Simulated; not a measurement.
Task: These are the eigenvalues of the occupied orbitals of an atom or ion with whole-number occupations (hartree). All-electron calculation, Dirac Kohn-Sham, PBE, spin-unpolarised, spherical densities, point nucleus. Program: a radial shooting solver on a logarithmic mesh with Libxc functionals.

orbital  eigenvalue
1s1/2     -7459.394
2s1/2     -1530.374
2p1/2     -1481.672
2p3/2     -1036.726
3s1/2     -411.4631
3p1/2     -390.2364
3p3/2     -282.1973
3d3/2     -253.3016
3d5/2     -235.4634
4s1/2     -118.6906
4p1/2     -108.7563
4p3/2     -77.79195
4d3/2     -63.68280
4d5/2     -58.83507
4f5/2     -40.34505
4f7/2     -38.91069
5s1/2     -31.49494
5p1/2     -27.12438
5p3/2     -18.15193
5d3/2     -12.17562
5d5/2     -10.93493
6s1/2      -6.13637
6p1/2      -4.54952
5f5/2      -3.84822
5f7/2      -3.57783
6p3/2      -2.60135
6d3/2      -0.86202
7s1/2      -0.71043
6d5/2      -0.70275
7p1/2      -0.36941
7p3/2      -0.18809
7d3/2      -0.02707
7d5/2      -0.02562

Which element is it, and in what charge state? The configuration may be excited. Open shells, if any, are shared by 2j + 1.

Result: Z = 114, flerovium, charge 0: Fl in [Rn] 5f14 6d10 7s2 7p1 7d1. The list shows which subshells hold electrons but not how many an open one holds; the 1s level, -7459.4 hartree, gives Z - s = 122.1 by -(Z - s)^2/2, which with screening and relativity narrows Z to a few neighbours, and the depths of the outer levels then fix element, charge and occupations together.

The run behind this needed 0.37 s (wall time) on one thread (processor not recorded).
